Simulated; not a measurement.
Reactions of `C[S][Mg][OH]`.

Computed with an electronic-structure code on PBE0-D4/def2-TZVP structures; ΔE is electronic, products minus reactants. CBS: MP2 limit from def2 TZ/QZ plus the TZ coupled-cluster correction, frozen cores. This one scheme is used for every species. Functionals use def2-TZVPP. def2 core potentials past Kr. For Ge, Mg, Sn outer-core shells are correlated without core-valence functions, which leaves a few kJ/mol of doubt a bond. Scalar relativity is left out up to krypton. One conformer a species, not always the lowest.

```json
{"reaction": "`C[S][Mg][OH]` + `[OH][GeH2][O][SiH3]` → `C[S][Mg][O][SiH3]` + `[OH][GeH2][OH]`", "CCSD(T)/CBS(def2) (kcal/mol)": "-4.5"}
{"reaction": "`C[S][Mg][OH]` + `CSC(C)C` → `C[CH](C)[Mg][OH]` + `CSSC`", "CCSD(T)/CBS(def2) (kcal/mol)": "31.2"}
{"reaction": "`C[S][Mg][OH]` + `CO[SiH](N)Cl` → `CN[SiH](Cl)OC` + `[OH][Mg][SH]`", "CCSD(T)/CBS(def2) (kcal/mol)": "1.2"}
{"reaction": "`C[S][Mg][OH]` + `C[S][Ge][NH2]` → `C[S][Mg][S]C` + `[NH2][Ge][OH]`", "CCSD(T)/CBS(def2) (kcal/mol)": "?"}
{"reaction": "`C[S][Mg][OH]` + `[F][Sn][O][SiH3]` → `[OH][Mg][O][SiH3]` + `C[S][Sn][F]`", "CCSD(T)/CBS(def2) (kcal/mol)": "?"}
{"reaction": "`C[S][Mg][OH]` + dimethylamine → `C[N](C)[Mg][OH]` + CH₃SH", "CCSD(T)/CBS(def2) (kcal/mol)": "16.9"}
{"reaction": "`C[S][Mg][OH]` + `C#CC=O` → `CC#CC=O` + `[OH][Mg][SH]`", "CCSD(T)/CBS(def2) (kcal/mol)": "-14.5"}
```

(1) Fill in the missing values. (An estimate is asked.)

Largest T1 diagnostic: 0.016, for `[F][Sn][O][SiH3]`.

## Answers

(1) The program gave: `C[S][Mg][OH]` + `C[S][Ge][NH2]` → `C[S][Mg][S]C` + `[NH2][Ge][OH]`: +6.0 kcal/mol; `C[S][Mg][OH]` + `[F][Sn][O][SiH3]` → `[OH][Mg][O][SiH3]` + `C[S][Sn][F]`: -11.5 kcal/mol.

Wall times of runs on species here (5 to 15 atoms): PBE0-D4/def2-TZVPP single point (21 runs), 0.35 to 13 s each on 2 to 4 threads, plus one NVIDIA H100 GPU for one of the runs; PBE0-D4/def2-TZVP vibrational analysis (17 runs), 7.5 s to 11 min each on 2 to 4 threads, plus one NVIDIA H100 GPU for one of the runs. They ran on various AMD EPYC, Arm Neoverse and Intel Xeon processors (where recorded). Some hosts and some GPUs were shared, so the times are rough. The program was a development build.
